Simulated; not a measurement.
A set of 12 reactions (substitution), with CCSD(T)/CBS values in kJ/mol:

| reaction | ΔE |
| --- | --- |
| `CCCC=O` + `NCS` → `CCNCS` + `CC=O` | 17.4 |
| `CCC(O)S` + `C#CN` → `C#CNC` + `CC(O)S` | 38.3 |
| `C[CH](C)[Zn][F]` + `C[N](C)[Cd][SH]` → `C[S][Cd][N](C)C` + `C[CH2][Zn][F]` | 19.2 |
| `OCN1CO[SiH2]1` + `NC=C=O` → `O=C=CNCO` + `C1N[SiH2]O1` | 17.6 |
| `BCBN` + H–F → `NBCF` + BH₃ | 117.6 |
| `C=CB(C=C)C=C` + `B[NH][GeH3]` → `B[N]([GeH3])C=C` + `C=CBC=C` | 48.9 |
| `[SiH3]C[SiH2]I` + `OC(O)=S` → `OC(=S)OC[SiH3]` + `[SiH3]I` | 117.3 |
| `CO[CH2][GaH2]` + `N=C=N` → `COCN=C=N` + `[GaH3]` | 22.0 |
| `OCB(F)[SiH2]Cl` + `CBO` → `CBOCO` + `FB[SiH2]Cl` | 56.0 |
| `OCCC[SiH3]` + `C[SiH2]O` → `C[SiH2]OCO` + `CC[SiH3]` | 17.3 |
| `FC(F)[C@H]1O[C@H]1F` + `OC(F)CF` → `FCC(F)OC(F)F` + `FC1CO1` | 12.6 |
| `NCCN` + `CBO` → `CBOCN` + CH₃NH₂ | 39.3 |

Computed with an electronic-structure code on PBE0-D4/def2-TZVP structures; ΔE is electronic, products minus reactants. CCSD(T)/CBS is the MP2 limit (def2-TZVPP, def2-QZVPP) plus CCSD(T) − MP2 in def2-TZVPP, frozen cores. This one scheme is used for every species. Functionals use def2-TZVPP. B3LYP here is the variant with VWN-RPA as its local correlation; programs differ in this. Elements past krypton have def2 core potentials. For Cd, Ga, Ge, I outer-core shells are correlated without core-valence functions, which leaves a few kJ/mol of doubt a bond. Scalar relativity is left out up to krypton. One conformer a species, not always the lowest.

Give the mean, mean absolute and largest difference (level minus CCSD(T)/CBS, kJ/mol) for: PBE-D4, r2SCAN-D4, B3LYP-D4, ωB97M-V, B2PLYP, PBE, B3LYP, SCS-MP2/def2-TZVPP, CCSD/def2-TZVPP, CCSD(T)/def2-TZVPP, MP2/def2-QZVPP, SCS-MP2/def2-QZVPP, MP2/CBS(def2), CCSD/CBS(def2). (Estimate.)

The program gave:
| level | mean | mean absolute | largest |
| --- | --- | --- | --- |
| PBE-D4 | -2.5 | 3.8 | -7.2 |
| r2SCAN-D4 | -3.0 | 3.4 | -7.9 |
| B3LYP-D4 | -5.3 | 6.0 | -15.3 |
| ωB97M-V | -2.2 | 2.7 | -9.4 |
| B2PLYP | -4.9 | 5.0 | -12.6 |
| PBE | -3.8 | 4.1 | -9.4 |
| B3LYP | -7.5 | 7.6 | -20.6 |
| SCS-MP2/def2-TZVPP | -2.9 | 3.0 | -7.2 |
| CCSD/def2-TZVPP | -2.4 | 3.1 | -8.1 |
| CCSD(T)/def2-TZVPP | -1.9 | 2.5 | -4.3 |
| MP2/def2-QZVPP | 2.2 | 2.5 | 10.1 |
| SCS-MP2/def2-QZVPP | -1.7 | 1.8 | -4.3 |
| MP2/CBS(def2) | 3.1 | 3.5 | 11.7 |
| CCSD/CBS(def2) | -0.5 | 0.8 | -3.8 |

The largest T1 diagnostic in the set is 0.017, for `N=C=N` (customary mark 0.02).

CCSD(T)/CBS is a level of theory with its own doubt, and the functionals carry their triple-zeta basis error, so these figures describe this set and don't rank the functionals.

Wall times of runs on species here (2 to 16 atoms): PBE-D4/def2-TZVPP single point (47 runs), 0.2 to 22 s each on 2 to 8 threads, plus one NVIDIA H100 GPU for 7 of the runs; r2SCAN-D4/def2-TZVPP single point (47 runs), 0.5 to 23 s each on 2 to 8 threads, plus one NVIDIA H100 GPU for 7 of the runs; MP2/def2-QZVPP single point (38 runs), 4.1 to 40 s each on 2 to 4 threads, plus one NVIDIA H100 GPU for 7 of the runs; PBE0-D4/def2-TZVP vibrational analysis (31 runs), 1.2 s to 3.3 min each on 2 to 8 threads, plus one NVIDIA H100 GPU for one of the runs. They ran on various AMD EPYC, Arm Neoverse and Intel Xeon processors (where recorded). Some hosts and some GPUs were shared, so the times are rough. The program was a development build.
